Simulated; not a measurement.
Program: an electronic-structure code. Geometries: PBE0-D4/def2-TZVP. ΔE: electronic, gas phase. CCSD(T)/CBS is the MP2 limit (def2-TZVPP, def2-QZVPP) plus CCSD(T) − MP2 in def2-TZVPP, frozen cores. This one scheme is used for every species. DFT in def2-TZVPP. HSE06 is defined as in plane-wave codes. For Br outer-core shells are correlated without core-valence functions, which leaves a few kJ/mol of doubt a bond. Scalar relativity is left out up to krypton. Each species was taken in one conformer, which may not be the lowest.

Reaction (ligand exchange at a Zn–Br bond): `[NH2][Zn][Br]` + CH₃OH → `C[O][Zn][NH2]` + HBr

`[NH2][Zn][Br]`:

Cartesian coordinates in Å:
```
N 0.645 -0.748 0.172
Zn -0.661 0.503 0.006
Br -2.362 1.943 -0.081
H 0.860 -1.275 -0.663
H 1.518 -0.423 0.566
```

CH₃OH:

Cartesian coordinates in Å:
```
C -0.017 -0.041 -0.353
O -0.405 0.424 0.919
H -0.736 0.355 -1.071
H -0.035 -1.136 -0.422
H 0.981 0.312 -0.641
H 0.213 0.086 1.569
```

`C[O][Zn][NH2]`:

Cartesian coordinates in Å:
```
C 1.665 -0.905 -0.430
O 1.141 0.350 -0.105
Zn -0.557 0.719 0.225
N -2.213 1.346 0.598
H 1.508 -1.652 0.362
H 2.747 -0.808 -0.575
H 1.246 -1.316 -1.359
H -2.647 0.980 1.435
H -2.889 1.286 -0.151
```

HBr:

Z-matrix (Å, degrees):
```
Br
H 1 1.420
```

```csv
level,ΔE (kJ/mol)
PBE-D4,112.2
PBE0-D4,125.4
BLYP,107.1
HSE06,126.6
BHLYP,130.8
HF/def2-SVP,141.6
CCSD(T)/def2-TZVPP,115.4
SCS-MP2/def2-QZVPP,118.5
```

Task: What does CCSD(T)/CBS give? (Best estimate.)

Result: Computed: +123.3 kJ/mol. The listed levels differ from it by -11.1, 2.1, -16.2, 3.3, 7.5, 18.3, -7.9, -4.8 kJ/mol.

Largest T1 diagnostic among the species: 0.016.

In def2-TZVPP, CCSD(T) changes the Hartree–Fock value by −33.4 kJ/mol (the triples alone add −3.9 kJ/mol) and MP2 changes it by −33.8 kJ/mol. From BLYP to BHLYP (50 % exact exchange), in def2-TZVPP and without D4, ΔE moves by +23.7 kJ/mol.

CCSD(T)/CBS has its own doubt, a few kJ/mol and more with outer-core shells, so smaller differences from it don't rank the levels.

Wall-clock times of runs on species here (2 to 9 atoms): CCSD(T)/def2-SVP single point (2 runs), 0.45 to 0.55 s each on 2 threads; PBE0-D4/def2-TZVPP single point (4 runs), 0.5 to 3.4 s each on 2 to 4 threads; PBE-D4/def2-TZVPP single point (4 runs), 0.55 to 2.9 s each on 2 to 4 threads; PBE0-D4/def2-TZVP relaxation (4 runs), 2.5 to 26 s each on 2 to 4 threads; PBE0-D4/def2-TZVP vibrational analysis (4 runs), 3.5 to 88 s each on 2 to 4 threads; CCSD(T)/def2-QZVPP single point (2 runs), 6.5 to 87 s each on 2 threads. They ran on AMD EPYC 7R13 or AMD EPYC 9R45 (where recorded). Some hosts were shared, and the program was a development build.
